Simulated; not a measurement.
`F[SiH](F)[Si](Cl)(Cl)Cl` + H₂ → `F[SiH](F)[SiH](Cl)Cl` + HCl at 298.15 K and 1 bar (hydrogenolysis of the Si–Cl bond).

Calculated with an electronic-structure code (gas phase, PBE0-D4/def2-TZVP geometries, no zero-point term in ΔE). CCSD(T)/CBS adds triple-zeta CCSD(T) − MP2 to the extrapolated MP2 energy (def2 sets, frozen cores). This one scheme is used for every species. Each species was taken in one conformer, which may not be the lowest.

```json
{"species": "`F[SiH](F)[Si](Cl)(Cl)Cl`", "CCSD(T)/CBS energy (Eh)": "-2157.97114", "H − E (kJ/mol)": "83.6", "S (J/(mol·K))": "430.2"}
{"species": "H₂", "CCSD(T)/CBS energy (Eh)": "-1.17544", "H − E (kJ/mol)": "35.1", "S (J/(mol·K))": "130.4"}
{"species": "`F[SiH](F)[SiH](Cl)Cl`", "CCSD(T)/CBS energy (Eh)": "-1698.73569", "H − E (kJ/mol)": "97.3", "S (J/(mol·K))": "399.9"}
{"species": "HCl", "CCSD(T)/CBS energy (Eh)": "-460.38127", "H − E (kJ/mol)": "26.6", "S (J/(mol·K))": "186.8"}
```

H − E and S are ideal-gas, rigid-rotor, harmonic terms from PBE0-D4/def2-TZVP, for one conformer and one mirror image of each species. For small species the MP2-based limit differs from directly extrapolated CCSD(T) by up to some mEh (0.8 for H₂); such offsets cancel only in part. 1 Eh = 2625.50 kJ/mol, R = 8.31446 J/(mol·K).

Question: By hand: ΔE, ΔH, ΔS and ΔG.

Answer: ΔE = (-1698.73569) + (-460.38127) − (-2157.97114) − (-1.17544) = 0.02962 Eh = 77.8 kJ/mol. Δ(H − E) = 97.3 + 26.6 − 83.6 − 35.1 = 5.2, so ΔH = 83.0 kJ/mol. ΔS = 399.9 + 186.8 − 430.2 − 130.4 = 26.1 J/(mol·K). ΔG = 83.0 − 298.15 × (26.1)/1000 = 75.2 kJ/mol.

Question: By hand: the equilibrium constant, and the temperature at which ΔG would vanish if ΔH and ΔS stayed fixed.

Answer: log₁₀ K = −ΔG/(RT ln 10) = -13.2. ΔG = 0 at ΔH/ΔS = 3180 K, far beyond where these terms or the molecules hold.

ΔH outweighs TΔS. A doubt of 5 kJ/mol in ΔE shifts log₁₀ K by 0.9 here. Other conformers and mirror images would add mixing entropy, several J/(mol·K) or more a flexible species. Modes under 60 cm⁻¹, often nearly free rotors, make the harmonic entropy too high. These are equilibria of isolated gas molecules and say nothing of rates. Largest T1 diagnostic: 0.011 (customary marks: 0.02 for closed shells, 0.045 for open ones).

Wall-clock times of runs on species here (2 to 8 atoms): PBE0-D4/def2-TZVP relaxation (4 runs), 0.15 to 24 s each on 2 to 4 threads, plus one NVIDIA H100 GPU for one of the runs; PBE0-D4/def2-TZVP vibrational analysis (4 runs), 0.15 s to 2.8 min each on 2 to 4 threads, plus one NVIDIA H100 GPU for one of the runs. They ran on AMD EPYC 7R13 or Intel Xeon Platinum 8488C (where recorded). Some hosts and some GPUs were shared, and the program was a development build.
